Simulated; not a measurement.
Reactions of `BB[SiH](O)C=N`.

Gas-phase electronic energies from the program, PBE0-D4/def2-TZVP geometries. CCSD(T)/CBS adds triple-zeta CCSD(T) − MP2 to the extrapolated MP2 energy (def2 sets, frozen cores). This one scheme is used for every species, atoms too. Open shells (•) are unrestricted, without spin–orbit coupling. Spin–orbit coupling would lower the free atoms: a little for B, C, O, Si. One conformer a species, not always the lowest. Close contacts that the SMILES don't draw, and that count in the energies: H···B 1.34 Å in `BB[SiH2]O`.

Q: Order these by ΔE at CCSD(T)/CBS, lowest first. (Estimate.)
A. `BB[SiH](O)C=N` + `C[SiH](O)F` → `BBO[SiH](C)F` + `N=C[SiH2]O`
B. `BB[SiH](O)C=N` + H₂ → `BB[SiH2]O` + `C=N`
C. `BB[SiH](O)C=N` → 2 B• + C• + 7 H• + N• + O• + Si•
D. `BB[SiH](O)C=N` + H₂ → `N=C[SiH2]O` + `BB`

A: A (-121.4 kJ/mol), B (-31.7 kJ/mol), D (-21.6 kJ/mol), C (+4696.6 kJ/mol).

Largest T1 diagnostic: 0.014, for `BB[SiH](O)C=N`.

Wall times of runs on species here: PBE0-D4/def2-TZVP vibrational analysis (7 runs), 0.15 s to 3.7 min each. They ran on 2 to 4 threads of Arm Neoverse V1 or Arm Neoverse V2 (where recorded). Some shared hosts; development build.
